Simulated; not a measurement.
Consider the ligand exchange at a B–C bond: `NBCCN` + dimethylamine → `CN(C)BN` + `CCN`.

Calculated with an electronic-structure code (gas phase, PBE0-D4/def2-TZVP geometries, no zero-point term in ΔE). CCSD(T)/CBS is the MP2 limit (def2-TZVPP, def2-QZVPP) plus CCSD(T) − MP2 in def2-TZVPP, frozen cores. Functionals use def2-TZVPP. One conformer a species, not always the lowest.

```
             level  ΔE (kJ/mol)  difference from CCSD(T)/CBS
           PBE0-D4       -101.1                          0.3
           ωB97M-V       -100.2                          1.2
            B2PLYP       -103.5                         -2.1
               PBE       -100.3                          1.1
              PBE0       -100.5                          0.9
     HF/def2-TZVPP        -99.9                          1.5
    MP2/def2-TZVPP       -103.2                         -1.8
SCS-MP2/def2-TZVPP       -101.6                         -0.2
      HF/CBS(def2)       -100.6                          0.8
    CCSD/CBS(def2)       -100.7                          0.7
       CCSD(T)/CBS       -101.4                            0
```

Largest T1 diagnostic among the species: 0.011.

CCSD(T)/CBS has its own doubt, a few kJ/mol and more with outer-core shells, so smaller differences from it don't rank the levels.

Wall-clock times of runs on species here (10 to 14 atoms): PBE0-D4/def2-TZVPP single point (4 runs), 1.2 to 2.9 s each; CCSD(T)/def2-TZVPP single point (4 runs), 19 s to 3.6 min each. They ran on 2 to 4 threads of Intel Xeon Platinum 8581C (where recorded). Some hosts were shared, and the program was a development build.
